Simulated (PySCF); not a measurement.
H₄Si₂, neutral, multiplicity 1. Atoms are numbered in the order given.

```xyz
6

Si    -0.0590     1.0293     0.8213
H     -0.3210     1.8608    -0.4321
Si     0.0721    -0.8837    -0.5918
H      0.9707    -0.6748    -1.7638
H     -1.3177    -1.0848    -1.1083
H      0.4848    -2.1403     0.0913
```
Charge 0, spin multiplicity 1.

Coordinates come from a PBE0-D3(BJ)/def2-TZVP optimisation. The isomer is the one that the SMILES or the coordinates give; other isomers of the formula were not compared.

Level of theory: PBE/def2-TZVPD (PySCF).

Mulliken values depend strongly on the basis, most of all with diffuse functions as here. ESP charges are fitted to the potential on shells at 1.4 to 2.0 van der Waals radii. Atomic charges (e):

```tsv
atom	meta-Löwdin	ESP fit	IAO	Mulliken
Si1	0.10	…	0.12	-0.02
H2	-0.07	…	-0.09	0.02
Si3	0.15	…	0.23	0.02
H4	-0.06	…	-0.08	0.00
H5	-0.05	…	-0.08	0.00
H6	-0.07	…	-0.10	-0.02
```

Task: What belongs in the gaps? (An estimate is asked for; the answer gives what the named calculation found.)

Result: 
- Si1, ESP fit: -0.04
- H2, ESP fit: -0.02
- Si3, ESP fit: 0.36
- H4, ESP fit: -0.09
- H5, ESP fit: -0.08
- H6, ESP fit: -0.12
